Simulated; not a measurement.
`CCCCCCCC[Si](C)(C)Cl`. Total charge 0; triplet. Geometry PBE-D4/def2-SVP, that of the neutral singlet; atoms count from 1.

```xyz
35

C    -4.1381   -2.0024   -0.6641
C    -3.4150   -1.1593   -1.7182
C    -2.1841   -1.8389   -2.3405
C    -1.0699   -2.2297   -1.3572
C    -0.4667   -1.0586   -0.5736
C     0.7205   -1.4604    0.3088
C     1.3001   -0.3250    1.1662
C     1.9016    0.8397    0.3631
Si    2.7201    2.1919    1.3968
C     3.4404    3.5398    0.2980
C     1.5402    2.9051    2.6795
Cl    4.3183    1.2944    2.4455
H    -4.4355   -2.9916   -1.0732
H    -3.5013   -2.1927    0.2249
H    -5.0594   -1.4999   -0.3050
H    -4.1250   -0.9056   -2.5352
H    -3.1199   -0.1832   -1.2730
H    -2.5155   -2.7513   -2.8854
H    -1.7576   -1.1634   -3.1156
H    -1.4461   -2.9939   -0.6404
H    -0.2586   -2.7368   -1.9252
H    -1.2468   -0.5882    0.0671
H    -0.1530   -0.2688   -1.2931
H     1.5280   -1.8827   -0.3322
H     0.4050   -2.2906    0.9796
H     0.5017    0.0621    1.8394
H     2.0840   -0.7396    1.8363
H     1.1243    1.3398   -0.2590
H     2.6648    0.4598   -0.3532
H     4.1635    3.1147   -0.4269
H     2.6328    4.0448   -0.2730
H     3.9677    4.3051    0.9025
H     2.0422    3.6853    3.2865
H     0.6600    3.3643    2.1819
H     1.1771    2.1157    3.3677
```

At PBE0-D4/def2-SVP a singlet of charge 0 lies 7.72 eV below the triplet at the same geometry.

Q: Estimate the Mulliken populations of the heavy atoms from the PBE0/def2-SVP orbitals of the program.

A: 
| atom | charge (e) | spin (α − β) |
| --- | --- | --- |
| C1 | -0.10 | 0.00 |
| C2 | -0.11 | 0.00 |
| C3 | -0.05 | 0.00 |
| C4 | -0.07 | 0.00 |
| C5 | -0.10 | 0.00 |
| C6 | -0.05 | 0.04 |
| C7 | -0.05 | -0.01 |
| C8 | -0.21 | 0.32 |
| Si9 | 0.15 | 0.94 |
| C10 | -0.28 | -0.01 |
| C11 | -0.28 | 0.04 |
| Cl12 | -0.11 | 0.50 |
Mulliken values depend strongly on the basis.

Q: Where does the spin sit?

A: Summed by element: C 0.38, Si 0.94, Cl 0.50, H 0.19, of 2 unpaired in all. Largest on single atoms: Si9 0.94, Cl12 0.50, C8 0.32.

Q: And the Mayer bond orders between heavy atoms (over 0.3)?

A: C1–C2 1.08 (1.53 Å); C2–C3 1.07 (1.54 Å); C3–C4 1.07 (1.54 Å); C4–C5 1.05 (1.53 Å); C5–C6 1.06 (1.53 Å); C6–C7 1.05 (1.54 Å); C7–C8 1.04 (1.54 Å); C8–Si9 0.81 (1.89 Å); Si9–C10 1.01 (1.88 Å); Si9–C11 1.00 (1.88 Å); Si9–Cl12 0.67 (2.11 Å).
